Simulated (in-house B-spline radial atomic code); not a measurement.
Inner levels of actinium as electrons are removed. A shift is the extra binding of the orbital against the neutral atom ([Rn] 6d1 7s2). The density at the nucleus is averaged over the nuclear charge. Computed with an all-electron radial atomic-structure program (B-spline basis): Dirac-Hartree-Fock, average of the configuration, finite nuclei.

```tsv
ion	configuration	shift of 3d5/2 (eV)	shift of 3p1/2 (eV)	shift of 4d3/2 (eV)	radius of 3d5/2 (bohr)	radius of 3p1/2 (bohr)	radius of 4d3/2 (bohr)	Σ<r²> (bohr²)	change of density at nucleus (bohr⁻³)
Ac37+	[Kr] 4d10 4f6	1377.86	1379.29	1244	0.14535	0.14494	0.34396	3.6748	-6303.86
Ac38+	[Kr] 4d10 4f5	1456.88	1458.68	1308.44	0.14523	0.14488	0.34172	3.5076	-5822.35
Ac39+	[Kr] 4d10 4f4	1537.26	1539.46	1373.74	0.14511	0.14482	0.33949	3.3465	-5322.8
Ac40+	[Kr] 4d10 4f3	1619.01	1621.6	1439.92	0.14498	0.14475	0.33727	3.1911	-4805.8
Ac41+	[Kr] 4d10 4f2	1702.1	1705.1	1506.95	0.14485	0.14467	0.33507	3.0411	-4271.18
Ac42+	[Kr] 4d10 4f1	1786.53	1789.95	1574.85	0.14471	0.1446	0.33289	2.8964	-3718.89
Ac43+	[Kr] 4d10	1872.3	1876.14	1643.59	0.14456	0.14451	0.33072	2.7566	-3148.75
Ac44+	[Kr] 4d9	1955.96	1960.12	1711.69	0.14458	0.14439	0.32859	2.6046	-2375.47
Ac45+	[Kr] 4d8	2040.54	2045	1780.4	0.1444	0.14427	0.32665	2.4562	-1586.21
Ac46+	[Kr] 4d7	2126.03	2130.8	1849.74	0.14422	0.14414	0.32474	2.311	-781.14
Ac47+	[Kr] 4d6	2212.42	2217.5	1919.71	0.14404	0.14401	0.32285	2.1691	40.13
Ac48+	[Kr] 4d5	2299.73	2305.1	1990.31	0.14386	0.14388	0.32099	2.0304	877.2
```

Time and hardware: 13 timed runs behind this took 0.5 to 3.4 s of wall time each (median 0.9 s), on one thread (processor not recorded).
